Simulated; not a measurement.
`CC(O)(F)BCl` + `C=N` → `C=NC(C)(O)F` + `BCl`  (substitution at a C–B bond)

Program: an electronic-structure code. Geometries: PBE0-D4/def2-TZVP. ΔE: electronic, gas phase. CCSD(T)/CBS is the MP2 limit (def2-TZVPP, def2-QZVPP) plus CCSD(T) − MP2 in def2-TZVPP, frozen cores. This one scheme is used for every species. DFT in def2-TZVPP. Each species was taken in one conformer, which may not be the lowest.

```tsv
level	ΔE (kJ/mol)
PBE0-D4	5.3
SCS-MP2/def2-TZVPP	0.8
```

Question: What does CCSD(T)/CBS give? (An estimate is asked.)

Answer: the program gave: +4.8 kJ/mol. The listed levels differ from it by 0.5, -4.0 kJ/mol.

Largest T1 diagnostic among the species: 0.012.

In def2-TZVPP, CCSD(T) changes the Hartree–Fock value by +7.6 kJ/mol (the triples alone add −0.3 kJ/mol) and MP2 changes it by +5.4 kJ/mol. From PBE to PBE0 (25 % exact exchange), in def2-TZVPP and without D4, ΔE moves by −3.1 kJ/mol.

CCSD(T)/CBS has its own doubt, a few kJ/mol and more with outer-core shells, so smaller differences from it don't rank the levels.

Wall times of runs on species here (4 to 12 atoms): PBE0-D4/def2-TZVPP single point (4 runs), 0.55 to 4 s each; CCSD(T)/def2-TZVPP single point (4 runs), 1.1 s to 5.5 min each. They ran on 2 to 4 threads of Arm Neoverse V1 (where recorded). Some hosts were shared, so the times are rough. The program was a development build.
